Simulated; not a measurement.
One start relaxed at several levels (unnamed code in def2-TZVP with def2 ECPs; correlated levels with the program's default frozen cores; PBE unrestricted, r2SCAN unrestricted, B3LYP (VWN5) unrestricted, PBE0 unrestricted, CCSD(T) unrestricted): ZrS, multiplicity 1.

```xyz
2

Zr     0.0668     0.0048    -1.2410
S     -0.0668    -0.0048     1.2410
```
Charge 0, spin multiplicity 1.

CCSD(T) started from a stationary point reached with PBE0/def2-TZVP with def2 ECPs. Bonds are judged by distance (1.2 times the sum of covalent radii, 1.32 for bridging hydrogen, 1.5 where pieces are held stiffly; atoms across a flat four-ring of two O, N, S or halogen bridges, and doubly bridged s-block atoms, are not joined).

The multiplicity alone is fixed; the levels may sit in different spatial states.

```csv
level,first stationary point,lowering from it (kcal/mol),final structure,point group,S–Zr bonds (Å),lowest mode (cm⁻¹),"rough cost (core-s, shared machine)"
PBE,minimum,0.0,same bonds,C∞v,2.179,534,90
r2SCAN,minimum,0.0,same bonds,C∞v,2.179,543,100
B3LYP (VWN5),minimum,0.0,same bonds,C∞v,2.180,539,50
PBE0,minimum,0.0,same bonds,C∞v,2.164,555,50
CCSD(T),minimum,0.0,same bonds,C∞v,2.179,544,1000 (from a pre-relaxed start)
```

Spin–orbit coupling is left out, which matters for heavy atoms.
PBE, B3LYP (VWN5), CCSD(T): No other multiplicity that converged ends lower.
PBE: With <S²> = 0.78, this M_S = 0 solution mixes singlet and triplet and is not a pure singlet.
r2SCAN: At this level the state lies 1.82 kcal/mol above the end found at multiplicity 3.
r2SCAN: With <S²> = 0.89, this M_S = 0 solution mixes singlet and triplet and is not a pure singlet.
B3LYP (VWN5): With <S²> = 0.75, this M_S = 0 solution mixes singlet and triplet and is not a pure singlet.
PBE0: At this level the state lies 1.44 kcal/mol above the end found at multiplicity 3.
PBE0: With <S²> = 0.81, this M_S = 0 solution mixes singlet and triplet and is not a pure singlet.
CCSD(T): With <S²> = 0.91 for the reference, this M_S = 0 solution mixes singlet and triplet and is not a pure singlet.
CCSD(T): Frozen orbitals beyond the core potentials: 5.
CCSD(T): The T1 diagnostic is 0.064, a warning sign for a single-reference method.
